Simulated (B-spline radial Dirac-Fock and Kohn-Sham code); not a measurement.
Binding energies of At¹⁷⁺

System: At¹⁷⁺, [Xe] 4f14; nuclear rms radius 5.5391 fm (A = 210).

Calculated with a radial atomic solver, using relaxed Dirac-Fock hole states (ΔSCF) with Breit and QED corrections and a finite nucleus. Correlation and solid-state effects are left out. Energies are counted from the vacuum level.

All terms are in eV, carry their sign (relaxation lowers the binding energy) and add up to the binding energy; ⟨r⟩ is the mean radius of the orbital in the initial state.

```csv
subshell,−ε (Koopmans),relaxation,Gaunt,retardation,QED,binding energy,⟨r⟩ (bohr)
1s,96747.5,-88.32,-403.83,38.39,-193.65,96100.1,0.015
2s,17991.3,-49.43,-47.10,3.53,-30.49,17867.8,0.064
2p1/2,17285.4,-54.63,-79.98,8.07,-1.33,17157.6,0.052
2p3/2,14681.4,-49.98,-52.60,11.94,-3.61,14587.1,0.061
3s,4732.6,-24.46,-9.04,0.65,-7.16,4692.6,0.165
3p1/2,4415.1,-25.78,-15.54,1.34,-0.51,4374.6,0.156
3p3/2,3820.3,-23.29,-9.83,2.36,-0.94,3788.6,0.173
3d3/2,3309.2,-26.53,-6.96,0.67,0.53,3276.9,0.150
3d5/2,3185.2,-25.68,-4.85,0.73,0.21,3155.6,0.155
4s,1420.9,-7.16,-2.07,0.16,-1.84,1410.0,0.362
4p1/2,1280.3,-7.21,-3.57,0.31,-0.09,1269.7,0.362
4p3/2,1129.1,-5.99,-2.08,0.56,-0.20,1121.4,0.395
4d3/2,900.3,-6.16,-1.15,0.10,0.15,893.3,0.397
4d5/2,871.7,-5.79,-0.67,0.12,0.08,865.5,0.407
4f5/2,573.9,-6.18,0.03,-0.05,0.12,567.9,0.405
4f7/2,567.1,-5.98,0.24,-0.05,0.10,561.4,0.411
5s,534.7,-0.77,-0.52,0.04,-0.46,533.0,0.755
5p1/2,476.0,-0.77,-0.83,0.07,-0.01,474.5,0.783
5p3/2,439.0,-0.60,-0.49,0.14,-0.04,438.0,0.842
```

For the deepest level, K (1s), the Breit terms make up -0.380 % of the binding energy, QED -0.202 % and orbital relaxation -0.092 %.

Going to the tabulated ground configuration of the next ion removes an electron from O3 (5p3/2), computed at 438.0 eV. NIST lists 452 ± 22 eV as the ionisation energy of this species (theoretical), +13.95 eV from the computed value, within the stated uncertainty.
